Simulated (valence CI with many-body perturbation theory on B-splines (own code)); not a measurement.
Results of a calculation; reference values are marked as such.
## Hs XLVI in three bases

Level of theory: valence CI with perturbative core correlation (CI+MBPT): three valence electrons over a frozen Dirac-Fock core [Kr] 4d10 4f14, radial functions for each j: 9 s, 9 p, 8 d, 6 f, 3 g, 1 h, with the one-electron correlation potential Σ1 (screened to all orders), the two-electron term Σ2, the three-electron term Σ3, Breit, model QED; selected single and double excitations, second order for the rest, scaled by the run's own slope (own B-spline code, finite nucleus).

No measured spectrum was set against this ion. As an estimate, large intervals hold to a few tenths of a per cent, small ones and those within an open d or f shell to about a per cent. The list stops below the first excitations out of the core. The start configuration was taken from a lighter ion of the sequence.

The reference run has the lowest level (5s^2 5p1/2) J=1/2 and an ionisation energy of 2017.31 eV. Its largest variational space holds 4206 state functions.

Levels are named by their leading jj configuration (3d3/2^4 stands for four electrons in 3d with j = 3/2), which in mixed levels can hold well under half, so a name can repeat and another be missing. Letters in brackets count levels of one name in rising energy.

Changed runs:
A. basis 6 s, 6 p, 5 d, 3 f, 1 g
B. basis 5 s, 5 p, 4 d, 2 f

Excitation energies of the reference run in cm⁻¹, and shifts in cm⁻¹:

```json
{"Level": "(5s 5p1/2^2) J=1/2", "Reference": "836675", "A": "+4.7", "B": "+48"}
{"Level": "(5s^2 5p3/2) J=3/2", "Reference": "1724740", "A": "-100", "B": "-174"}
{"Level": "(5s 5p1/2 5p3/2) J=3/2 [a]", "Reference": "2467150", "A": "-284", "B": "-636"}
{"Level": "(5s 5p1/2 5p3/2) J=5/2", "Reference": "2526280", "A": "-139", "B": "-209"}
{"Level": "(5s 5p1/2 5p3/2) J=3/2 [b]", "Reference": "2597640", "A": "-28", "B": "+104"}
{"Level": "(5s 5p1/2 5p3/2) J=1/2", "Reference": "2602860", "A": "-41", "B": "+35"}
{"Level": "Ionisation energy (eV)", "Reference": "2017.31", "A": "-0.043", "B": "-0.09"}
```

Time and hardware: 3 timed runs behind this took 64 to 88 s of wall time each, on one thread of Arm Neoverse V1. The hosts were shared with other jobs, which can slow a run.
